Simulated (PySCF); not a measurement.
C4H12SSi.
Z-matrix (Å and degrees, PBE0-D3(BJ)/def2-SVP geometry), rows numbered from 1:
```
C 
C   1  1.5215
C   2  1.5293  1  113.20
Si  3  1.8790  2  113.76  1   179.92
S   4  2.1449  3  107.77  2   179.60
C   5  1.8218  4   99.86  3   178.75
H   1  1.1009  2  111.57  3   179.87
H   1  1.1018  2  111.13  3   -59.90
H   1  1.1018  2  111.14  3    59.64
H   2  1.1041  1  109.38  3  -122.39
H   2  1.1042  1  109.36  3   122.42
H   3  1.1043  2  110.44  1    58.42
H   3  1.1043  2  110.41  1   -58.47
H   4  1.4992  3  111.03  2    58.97
H   4  1.4992  3  111.04  2   -59.96
H   6  1.0994  5  111.43  4    62.00
H   6  1.0995  5  111.39  4   -60.87
H   6  1.0983  5  106.84  4  -179.43
```

The calculation used PBE0-D3(BJ)/def2-SVP geometry optimisation, gas phase in PySCF.

Take the most abundant isotopes and a rigid rotor. The values belong to one conformer with, in the numbering `[CH3:1][CH2:2][CH2:3][SiH2:4][S:5][CH3:6]`, C1–C2–C3–Si4 180°, C2–C3–Si4–S5 180°, C3–Si4–S5–C6 179°.

Problem. What are A, B and C (cm⁻¹)?

Solution. Ia = 60.10, Ib = 650.63, Ic = 692.16 u·Å²; 505379 MHz·u·Å²/I gives 8409, 776.8 and 730.1 MHz, that is A = 0.28050, B = 0.02591, C = 0.02436 cm⁻¹.

Problem. What kind of rotor is it?

Solution. A near-prolate asymmetric top: κ = (2 × 776.8 − 8409 − 730.1)/(8409 − 730.1) = -0.99.

Problem. What does the inertial defect say?

Solution. Not planar: Δ = Ic − Ia − Ib = -18.57 u·Å². For a rigid frame Δ = −2 Σ m c², so Σ m c² = 9.28 u·Å² lies off the ab plane: 9.27 from hydrogen and 0.01 from heavier atoms. The atom farthest from that plane is 1.22 Å away.

Problem. Which types of transition are allowed, and where do some lines up to J = 4 fall?

Solution. The dipole components are |μa| = 0.28 D, |μb| = 0.90 D, |μc| = 0.03 D. The squared components, which scale the intensities, stand as 0.10 : 1.00 : 0.00 (a : b : c). Some lines, for components of 0.1 D or more:

| type | branch | J(Ka,Kc) | MHz | lower level (cm⁻¹) |
| --- | --- | --- | --- | --- |
| a | R | 2(1,1) ← 1(1,0) | 3060 | 0.306 |
| a | R | 3(0,3) ← 2(0,2) | 4520 | 0.151 |
| a | R | 4(0,4) ← 3(0,3) | 6025 | 0.302 |
| a | R | 4(2,3) ← 3(2,2) | 6027 | 1.323 |
| a | R | 4(3,1) ← 3(3,0) | 6028 | 2.600 |
| b | Q | 1(1,0) ← 1(0,1) | 7679 | 0.050 |
| b | Q | 3(1,2) ← 3(0,3) | 7796 | 0.302 |
| b | Q | 4(1,3) ← 4(0,4) | 7891 | 0.503 |
| b | R | 2(1,2) ← 1(0,1) | 10600 | 0.050 |
| b | R | 3(1,3) ← 2(0,2) | 12037 | 0.151 |
| b | Q | 4(2,3) ← 4(1,4) | 23201 | 0.750 |
| b | Q | 3(3,0) ← 3(2,1) | 38278 | 1.323 |
| b | Q | 3(3,1) ← 3(2,2) | 38279 | 1.323 |
| b | Q | 4(3,2) ← 4(2,3) | 38279 | 1.524 |
| b | R | 3(3,0) ← 2(2,1) | 42799 | 1.172 |
| b | Q | 4(4,1) ← 4(3,2) | 53590 | 2.801 |

No frequency check. These are rigid-rotor constants of the computed structure; measured ground-state constants (B0) also hold zero-point vibration. A rigid rotor knows nothing of internal rotation, which can split or shift real lines.

Run time: the PBE0-D3(BJ)/def2-SVP geometry optimisation behind this (18 atoms in its input) took 55 s (wall time) on one thread (processor not recorded).
